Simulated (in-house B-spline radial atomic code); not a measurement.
Results of a calculation; reference values are marked as such.
## C6 from the polarisability at imaginary frequency: neutral radon

BLYP linear response of the closed shell [Xe] 4f14 5d10 6s2 6p6, from a B-spline radial code for spherical atoms; scalar-relativistic (spin-free one-electron X2C), finite nucleus, no spin-orbit coupling; shells from n = 4 respond.

The dispersion coefficient of two like species is C6 = (3/π) ∫ α(iu)² du from 0 to ∞.

| u (hartree) | α(iu) (bohr³) |
| --- | --- |
| 0 | 36.23 |
| 0.03 | 36.01 |
| 0.07 | 35.08 |
| 0.12 | 33.12 |
| 0.2 | 29.06 |
| 0.3 | 23.91 |
| 0.45 | 17.71 |
| 0.7 | 11.33 |
| 1 | 7.372 |
| 1.5 | 4.351 |
| 2.5 | 2.185 |
| 5 | 0.8 |

Q: Fit one oscillator, α(iu) = α(0)/(1 + u²/ω²), through u = 0.2 and estimate C6.

A: From α(0)/α(iu) − 1 = 36.23/29.06 − 1 = 0.2467, ω = u/√0.2467 = 0.4026 hartree (11.0 eV). London's formula gives C6 = (3/4) α(0)² ω = 0.75 × 36.23² × 0.4026 = 396.4 hartree·bohr⁶, and the oscillator holds f = α(0) ω² = 5.87 electrons, of a sum of oscillator strengths of 65.5.

Q: How does that compare with the full integral?

A: The program's quadrature over all excitations gives C6 = 448.1, so the single oscillator is off by -11.5 %. At the last point the fit gives α = 0.233 against 0.8: higher excitations, and deeper shells where there are any, keep the true curve higher at large u.

Time and hardware: the run behind this needed 9.9 s (wall time) on one thread of Arm Neoverse N1. The host was shared with other jobs, which can slow a run.
